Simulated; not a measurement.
Species: Np4+. Configuration: [Rn] 5f2.75 6f0.25 (fractional occupations, a model configuration). Calculated with a radial shooting solver on a logarithmic mesh with Libxc functionals: Dirac Kohn-Sham, PBEsol, spin-unpolarised, spherical densities, point nucleus; open shells are shared between the two j in proportion to 2j + 1.

Normalised radial functions P(r) = r R(r) (large component), r in bohr:

| r | 5f5/2 |
|---|---|
| 0.001648 | 0.0000 |
| 0.002269 | 0.0000 |
| 0.003125 | 0.0000 |
| 0.004304 | 0.0000 |
| 0.005926 | 0.0000 |
| 0.008162 | 0.0001 |
| 0.01124 | 0.0002 |
| 0.01548 | 0.0007 |
| 0.02132 | 0.0022 |
| 0.02935 | 0.0063 |
| 0.04042 | 0.0171 |
| 0.05567 | 0.0434 |
| 0.07666 | 0.1001 |
| 0.1064 | 0.2061 |
| 0.1466 | 0.3503 |
| 0.2018 | 0.4699 |
| 0.2779 | 0.4366 |
| 0.3828 | 0.1458 |
| 0.5271 | -0.3455 |
| 0.7259 | -0.7966 |
| 0.9997 | -0.9612 |
| 1.377 | -0.8125 |
| 1.896 | -0.5085 |
| 2.611 | -0.2257 |
| 3.595 | -0.0644 |
| 4.951 | -0.0100 |
| 6.819 | -0.0006 |
| 9.39 | 0.0000 |
| 12.93 | 0.0000 |

5f5/2: eigenvalue -43.882 eV, 1 radial node at r = 0.425 bohr, <r> = 1.25 bohr, 90 % of the charge inside 1.95 bohr.

Cost: the run behind this needed 0.34 s of wall time on one thread (processor not recorded).
